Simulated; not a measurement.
A made-up structure of CH$_{4}$BNSi, singlet:

```xyz
8
angstrom
B 0.0246 1.1667 -0.1222
Si -1.7231 0.3978 0.7390
C -0.1883 -0.2608 0.1108
N 0.4977 -1.3933 -0.0889
H 0.1129 -1.4558 0.8536
H -0.9819 1.8455 0.2663
H 1.4110 -1.3836 -0.5058
H 0.1222 -2.2889 0.1617
```

It is relaxed with PBE-D4/def2-SVP and then PBE0-D4/def2-TZVP. Atoms count as bonded within 1.22 times the sum of their covalent radii (H–H: 0.88 Å). The end point is not checked to be a true minimum.

(1) Does its bonding change? (A judgement: the text doesn't fix the answer.)

## Answers

(1) By the calculation: Yes. Formed: none; broken: Si2–H6.

Where it ends: The first stage lowers the energy by 4.52 eV in 25 steps. It ends as CH₄BNSi ([NH3][C]1[BH][Si]1):
B1  (-0.582, 1.134, 0.205)
Si2  (-2.262, 0.044, 0.324)
C3  (-0.525, -0.295, 0.206)
N4  (0.474, -1.406, 0.142)
H5  (1.129, -1.348, 0.923)
H6  (0.009, 2.166, 0.160)
H7  (1.022, -1.350, -0.718)
H8  (0.010, -2.318, 0.173)
(Å)

Labels in which every atom is bracketed show which atoms are joined, not bond orders.

For scale, one of the runs: PBE0-D4/def2-TZVP relaxation, 154 basis functions, launched by `dft run in.yaml --threads 2 --pin off --events-out ev --progress --plain --max-ram 4352MiB`. Hardware: 2 CPU threads of an Arm Neoverse V1, shared host. Wall time about 45 s.
